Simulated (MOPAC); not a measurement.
MOPAC input (PM6):

```
PM6 FORCE THERMO(298,298) PRECISE LET CHARGE=-1 GEO-OK AUX(PRECISION=9) THREADS=1
C2ClF2

C     0.56266750 1   -0.73134763 1    0.02304853 1
C    -0.72136307 1   -0.40495172 1    0.06706190 1
F    -1.73407118 1   -1.26906176 1    0.18248064 1
F    -1.33541334 1    0.79348749 1    0.01310269 1
Cl    1.69039611 1    0.64153469 1   -0.13502789 1
```

From the output:

```
    Cl    5   2.191757   1.001094   0.164967   0.183941   2.643057

          HEAT OF FORMATION =     -95.218299 KCALS/MOLE

          ZERO POINT ENERGY      11.426 KCAL/MOL

           NORMAL COORDINATE ANALYSIS (Total motion = 1 Angstrom)

   Root No.       1         2         3         4         5         6         7         8

                 1 A'      1 A"      2 A'      2 A"      3 A'      4 A'      5 A'      6 A'

                 148.2     209.6     391.3     446.3     513.2     623.0    1053.4    1245.6

           1    0.1034   -0.0000   -0.0172    0.0000    0.2001    0.0548    0.2557    0.0815
           2   -0.1702    0.0000   -0.0215   -0.0000   -0.1136    0.5423    0.0130    0.0181
           3    0.0000    0.3871    0.0000   -0.2674    0.0000   -0.0000    0.0000    0.0000
           4    0.0997   -0.0000   -0.0102   -0.0000    0.1982    0.0758    0.2264    0.0643
           5   -0.1159    0.0000    0.2078    0.0000    0.0851   -0.0982   -0.1063    0.5102
           6    0.0000    0.1872   -0.0000    0.5246    0.0000    0.0000    0.0000   -0.0000
           7   -0.1056    0.0000    0.3392    0.0000   -0.0227   -0.0616   -0.1002   -0.1488
           8    0.0385   -0.0000    0.0147   -0.0000    0.2643    0.0396   -0.1546   -0.2134
           9   -0.0000   -0.2343    0.0000   -0.0699   -0.0000    0.0000    0.0000   -0.0000
          10    0.3324   -0.0000   -0.0319    0.0000   -0.1349    0.0858   -0.1901    0.0800
          11    0.0826    0.0000    0.1899   -0.0000   -0.1846   -0.0760    0.2295   -0.0931
          12    0.0000    0.0797   -0.0000   -0.1222    0.0000   -0.0000   -0.0000    0.0000
          13   -0.1903    0.0000   -0.1554   -0.0000   -0.0505   -0.0572   -0.0078   -0.0126
          14    0.0320   -0.0000   -0.1728    0.0000   -0.0331   -0.1310   -0.0085   -0.0147
          15   -0.0000   -0.1117   -0.0000    0.0158   -0.0000   -0.0000   -0.0000   -0.0000

   Root No.       9

                 7 A'

                3361.7

           1   -0.4732
           2   -0.0138
           3   -0.0000
           4    0.4965
           5    0.0065
           6    0.0000
           7   -0.0091
           8   -0.0114
           9   -0.0000
          10   -0.0075
          11    0.0085
          12   -0.0000
          13    0.0010
          14    0.0040
          15    0.0000

           MASS-WEIGHTED COORDINATE ANALYSIS (NORMAL COORDINATES)

   Root No.       1         2         3         4         5         6         7         8

                 1 A'      1 A"      2 A'      2 A"      3 A'      4 A'      5 A'      6 A'

                 148.2     209.6     391.3     446.3     513.2     623.0    1053.4    1245.6

           1    0.1680   -0.0000   -0.0257    0.0000    0.3628    0.0865    0.4501    0.1283
           2   -0.2766    0.0000   -0.0322   -0.0000   -0.2060    0.8553    0.0230    0.0285
           3    0.0000    0.6858    0.0000   -0.4344    0.0000   -0.0000    0.0000    0.0000
           4    0.1620   -0.0000   -0.0154   -0.0000    0.3594    0.1196    0.3985    0.1013
           5   -0.1884    0.0000    0.3117    0.0000    0.1543   -0.1549   -0.1871    0.8033
           6    0.0000    0.3317   -0.0000    0.8524    0.0000    0.0000    0.0000   -0.0000
           7   -0.2159    0.0000    0.6400    0.0000   -0.0518   -0.1221   -0.2219   -0.2946
           8    0.0788   -0.0000    0.0278   -0.0000    0.6026    0.0786   -0.3424   -0.4226
           9   -0.0000   -0.5221    0.0000   -0.1429   -0.0000    0.0000    0.0000   -0.0000
          10    0.6795   -0.0000   -0.0602    0.0000   -0.3076    0.1702   -0.4208    0.1583
          11    0.1688    0.0000    0.3583   -0.0000   -0.4209   -0.1507    0.5082   -0.1844
          12    0.0000    0.1775   -0.0000   -0.2498    0.0000   -0.0000   -0.0000    0.0000
          13   -0.5315    0.0000   -0.4005   -0.0000   -0.1572   -0.1551   -0.0235   -0.0339
          14    0.0894   -0.0000   -0.4453    0.0000   -0.1030   -0.3549   -0.0258   -0.0397
          15   -0.0000   -0.3399   -0.0000    0.0442   -0.0000   -0.0000   -0.0000   -0.0000

   Root No.       9

                 7 A'

                3361.7

           1   -0.6893
           2   -0.0201
           3   -0.0000
           4    0.7233
           5    0.0094
           6    0.0000
           7   -0.0166
           8   -0.0209
           9   -0.0000
          10   -0.0138
          11    0.0156
          12   -0.0000
          13    0.0025
          14    0.0100
          15    0.0000

          DESCRIPTION OF VIBRATIONS

 VIBRATION          1    1A'         ATOM PAIR     ENERGY CONTRIBUTION    RADIAL
 FREQUENCY           148.22         C 2 -- F 3         +22.0% (301.5%)      0.0%
 TRANSITION DIPOLE   0.7914         C 2 -- Cl5         +21.7% (299.2%)     25.7%
 TRAVEL (Ang.)       0.2417         C 2 -- F 4         +19.9% (287.1%)      1.3%
 REDUCED MASS        7.7881         C 1 -- Cl5         +19.4% (283.0%)      0.2%
 EFFECTIVE MASS     25.6829
 FORCE CONSTANT      0.1008

 VIBRATION          2    1A"         ATOM PAIR     ENERGY CONTRIBUTION    RADIAL
 FREQUENCY           209.59         C 1 -- Cl5         +30.3% ( 88.8%)      0.0%
 TRANSITION DIPOLE   0.5608         C 2 -- F 3         +27.9% ( 85.2%)      0.0%
 TRAVEL (Ang.)       0.2615         C 2 -- Cl5         +14.4% ( 61.3%)      0.0%
 REDUCED MASS        4.7063         C 1 -- C 2         +13.0% ( 58.2%)      0.0%
 EFFECTIVE MASS     16.1935         C 2 -- F 4         +10.7% ( 52.7%)      0.0%
 FORCE CONSTANT      0.1218

 VIBRATION          3    2A'         ATOM PAIR     ENERGY CONTRIBUTION    RADIAL
 FREQUENCY           391.27         F 3 -- F 4         +26.1% (108.6%)     22.7%
 TRANSITION DIPOLE   1.4328         C 2 -- Cl5         +25.3% (107.0%)     81.7%
 TRAVEL (Ang.)       0.1449         C 2 -- F 3         +15.4% ( 83.4%)      4.2%
 REDUCED MASS        8.2032         C 1 -- C 2         +15.2% ( 82.8%)      0.1%
 EFFECTIVE MASS     24.3352         C 2 -- F 4         +12.2% ( 74.3%)     99.8%
 FORCE CONSTANT      0.7399

 VIBRATION          4    2A"         ATOM PAIR     ENERGY CONTRIBUTION    RADIAL
 FREQUENCY           446.35         C 1 -- C 2         +31.4% ( 91.5%)      0.0%
 TRANSITION DIPOLE   0.1140         C 2 -- F 4         +23.8% ( 79.7%)      0.0%
 TRAVEL (Ang.)       0.1485         C 2 -- F 3         +21.9% ( 76.6%)      0.0%
 REDUCED MASS        6.8495         C 2 -- Cl5         +20.5% ( 73.9%)      0.0%
 EFFECTIVE MASS     12.5622
 FORCE CONSTANT      0.8040

 VIBRATION          5    3A'         ATOM PAIR     ENERGY CONTRIBUTION    RADIAL
 FREQUENCY           513.20         C 2 -- F 4         +23.4% (181.3%)      0.0%
 TRANSITION DIPOLE   0.8423         C 2 -- Cl5         +22.7% (178.6%)     96.2%
 TRAVEL (Ang.)       0.1684         C 2 -- F 3         +21.5% (173.7%)      4.4%
 REDUCED MASS        4.6357         C 1 -- Cl5         +20.1% (167.9%)      5.9%
 EFFECTIVE MASS     17.4751
 FORCE CONSTANT      0.7194

 VIBRATION          6    4A'         ATOM PAIR     ENERGY CONTRIBUTION    RADIAL
 FREQUENCY           623.03         C 1 -- Cl5         +38.9% (101.4%)     94.2%
 TRANSITION DIPOLE   3.4539         C 1 -- C 2         +26.4% ( 83.5%)      0.1%
 TRAVEL (Ang.)       0.1207         C 2 -- Cl5         +11.4% ( 54.8%)     99.9%
 REDUCED MASS        7.4329         C 2 -- F 3         +11.0% ( 53.9%)      2.3%
 EFFECTIVE MASS     15.4142
 FORCE CONSTANT      1.6999

 VIBRATION          7    5A'         ATOM PAIR     ENERGY CONTRIBUTION    RADIAL
 FREQUENCY          1053.38         C 2 -- F 4         +28.4% (119.2%)     97.8%
```

Mode 9, at 3361.7 cm⁻¹, is the stretch of the C=C bond. That is far above where real C=C bonds vibrate, so neither this frequency nor the zero-point energy, which it raises, can be trusted here.
